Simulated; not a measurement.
Harmonic frequencies (cm⁻¹) at PBE0-D4/def2-TZVP from the program: 115, 134, 202, 212, 231, 240, 582, 683, 703, 728, 745, 755, 811, 848, 862, 1045, 1113, 1138, 1276, 1279, 1438, 1441, 1448, 1452, 1466, 3050, 3052, 3088, 3127, 3129, 3150, 3150, 3164.

Which molecule is it?
A. `CC(C)O[SiH]`
B. `C[Si]1(C)CO1`
C. `C=C[SiH](C)O`
D. `C=COC[SiH3]`

B.

Wall times of runs on species here: PBE0-D4/def2-TZVP vibrational analysis (4 runs), 2.9 to 5.2 min each. They ran on 4 threads of various Arm Neoverse processors (where recorded). Some shared hosts; development build.
